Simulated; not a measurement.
Ionisation ladder of radon, from Rn XLV to Rn LXVI. Each ion is in the ground configuration listed by NIST, and IE = E(next ion) - E(this ion). All-electron calculation, Dirac Kohn-Sham, PBE, spin-unpolarised, spherical densities, point nucleus; open shells are shared between the two j in proportion to 2j + 1. Program: a radial shooting solver on a logarithmic mesh with Libxc functionals.

species        configuration  IE, Delta-SCF (eV)  <r> HOMO (bohr)  IE, NIST (eV)       kind  error (eV)
Rn XLV              [Kr] 4d6              2311.9            0.346           2293     theory       +18.9
Rn XLVI             [Kr] 4d5              2378.9            0.344           2357     theory       +21.9
Rn XLVII            [Kr] 4d4              2446.5            0.342           2467     theory       -20.5
Rn XLVIII           [Kr] 4d3              2514.6            0.340           2535     theory       -20.4
Rn XLIX             [Kr] 4d2              2583.2            0.338           2606     theory       -22.8
Rn L                [Kr] 4d1              2652.3            0.336           2674     theory       -21.7
Rn LI                   [Kr]              3020.9            0.341           2944     theory       +76.9
Rn LII     [Ar] 3d10 4s2 4p5              3090.3            0.339           3010     theory       +80.3
Rn LIII    [Ar] 3d10 4s2 4p4              3159.9            0.338           3082     theory       +77.9
Rn LIV     [Ar] 3d10 4s2 4p3              3229.6            0.336           3149     theory       +80.6
Rn LV      [Ar] 3d10 4s2 4p2              3299.5            0.334           3433     theory      -133.5
Rn LVI     [Ar] 3d10 4s2 4p1              3369.5            0.333           3510     theory      -140.5
Rn LVII        [Ar] 3d10 4s2              3720.0            0.315           3699     theory       +21.0
Rn LVIII       [Ar] 3d10 4s1              3792.9            0.313           3777  semi-emp.       +15.9
Rn LIX             [Ar] 3d10              6228.2            0.147           6169     theory       +59.2
Rn LX               [Ar] 3d9              6386.9            0.146           6318     theory       +68.9
Rn LXI              [Ar] 3d8              6546.9            0.145           6476     theory       +70.9
Rn LXII             [Ar] 3d7              6708.5            0.144           6646     theory       +62.5
Rn LXIII            [Ar] 3d6              6871.4            0.143           6807     theory       +64.4
Rn LXIV             [Ar] 3d5              7035.8            0.143           6964     theory       +71.8
Rn LXV              [Ar] 3d4              7201.5            0.142           7283     theory       -81.5
Rn LXVI             [Ar] 3d3              7368.5            0.141           7450     theory       -81.5

Reference values: NIST Atomic Spectra Database (exp. = measured, semi-emp. = semi-empirical, theory = theoretical value adopted there). The ionisation energy per charge of the ion left behind rises most, in proportion, at Rn LIX ([Ar] 3d10), from 65.394 to 105.56 eV. Spin polarisation and multiplet splitting are left out, so open shells lie too high by an amount that depends on their filling. Sharing an open shell by 2j + 1 raises it above the true ground level by a part of the spin-orbit splitting, which enters the differences from NIST.

Beside tabulated values, note that spin-unpolarised runs miss the spin-polarisation part of the exchange energy of open shells.

Cost: 23 timed runs behind this took 0.1 to 0.16 s of wall time each (median 0.12 s), on one thread (processor not recorded).
